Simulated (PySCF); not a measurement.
**Md²⁺ (mendelevium, charge +2) across methods**

[Rn] 5f13, 2F determinant. All numbers are calculated (PySCF 2.14, the spin-free X2C one-electron Hamiltonian (Gaussian nucleus), in cc-pVDZ-X2C).

| method | E (hartree) | mean ε 6p β (eV) | mean ε 5f α (eV) | mean ε 5f β (eV) | Σ⟨r²⟩ (bohr²) | ⟨S²⟩ |
| --- | --- | --- | --- | --- | --- | --- |
| PBE | -35646.49 | -40.308 | -20.307 | -19.660 | 51.93 | 0.750 |
| r2SCAN | -35644.79 | -41.005 | -20.378 | -19.664 | 51.68 | 0.751 |
| LDA | -35625.78 | -40.683 | -20.550 | -19.897 | 51.95 | 0.750 |
| UHF | -35634.69050 | -46.633 | -28.258 | -27.244 | 51.22 | 0.751 |

Task: Estimate the same row for PBE0.

Result: E (hartree) = -35645.14; mean ε 6p β (eV) = -42.183; mean ε 5f α (eV) = -22.545; mean ε 5f β (eV) = -21.818; Σ⟨r²⟩ (bohr²) = 51.64; ⟨S²⟩ = 0.751.

Spin-orbit coupling, absent here, splits the open shell strongly.
